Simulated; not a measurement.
All-electron atom: neutral roentgenium in [Rn] 5f14 6d10 7s1 (a chosen configuration; the ground configuration is not known).

Method: scalar-relativistic Kohn-Sham, SCAN, spin-polarised, spherical densities, finite nucleus; open shells are filled with parallel spins first (spin-orbit coupling, left out, can overturn this in heavy ions); meta-GGA in the generalised Kohn-Sham scheme; Fermi nuclear charge, rms radius 6.05 fm (estimated from 0.836 A^(1/3) + 0.57 fm); computed with a radial shooting solver on a logarithmic mesh with Libxc functionals.

Energy parts (eV):
| part | energy |
|---|---|
| total | -1245956.02 |
| kinetic | 1635973.27 |
| electron-nucleus | -3309217.09 |
| Hartree | 445571.27 |
| exchange-correlation | -18283.47 |

Orbitals (lengths in bohr, moments of r in powers of bohr):
| orbital | occ. | eigenvalue (eV) | <r^4> |
|---|---|---|---|
| 1s up | 1 | -187659.6 | 6.598e-08 |
| 1s down | 1 | -187659.6 | 6.598e-08 |
| 2s up | 1 | -38070.35 | 8.070e-06 |
| 2s down | 1 | -38070.34 | 8.070e-06 |
| 2p up | 3 | -28787.32 | 9.645e-06 |
| 2p down | 3 | -28787.31 | 9.645e-06 |
| 3s up | 1 | -10189.43 | 0.0002868 |
| 3s down | 1 | -10189.43 | 0.0002868 |
| 3p up | 3 | -7704.225 | 0.0004211 |
| 3p down | 3 | -7704.223 | 0.0004211 |
| 3d up | 5 | -6160.825 | 0.0003402 |
| 3d down | 5 | -6160.819 | 0.0003402 |
| 4s up | 1 | -2898.152 | 0.005366 |
| 4s down | 1 | -2898.149 | 0.005366 |
| 4p up | 3 | -2092.711 | 0.008626 |
| 4p down | 3 | -2092.705 | 0.008626 |
| 4d up | 5 | -1502.721 | 0.01054 |
| 4d down | 5 | -1502.710 | 0.01054 |
| 4f up | 7 | -952.0039 | 0.009685 |
| 4f down | 7 | -951.9900 | 0.009685 |
| 5s up | 1 | -739.3486 | 0.07888 |
| 5s down | 1 | -739.3934 | 0.07889 |
| 5p up | 3 | -473.5842 | 0.1419 |
| 5p down | 3 | -473.6296 | 0.1419 |
| 5d up | 5 | -259.4047 | 0.2453 |
| 5d down | 5 | -259.4187 | 0.2455 |
| 5f up | 7 | -63.4973 | 0.6539 |
| 5f down | 7 | -63.4612 | 0.6552 |
| 6s up | 1 | -124.9107 | 1.448 |
| 6s down | 1 | -125.1637 | 1.460 |
| 6p up | 3 | -56.0068 | 3.862 |
| 6p down | 3 | -56.3894 | 3.876 |
| 6d up | 5 | -6.6160 | 33.09 |
| 6d down | 5 | -6.4848 | 30.37 |
| 7s up | 1 | -8.7609 | 91.55 |

The highest occupied level is 6d down at -6.485 eV. The density falls to 0.001 e/bohr^3 at r = 4.34 bohr. Spin moment in Bohr magnetons: 1. Summed over all electrons, <r^2> = 77.97 bohr^2, which gives a Langevin (diamagnetic) susceptibility term of -61.8 x 10^-6 cm^3/mol. The electron density at the nucleus is 3.695e+07 e/bohr^3 (large components only).

Empty levels of this run are not shown, since the potential may be unsettled where no density lies.

Timing: the run behind this needed 0.44 s on one thread (processor not recorded).
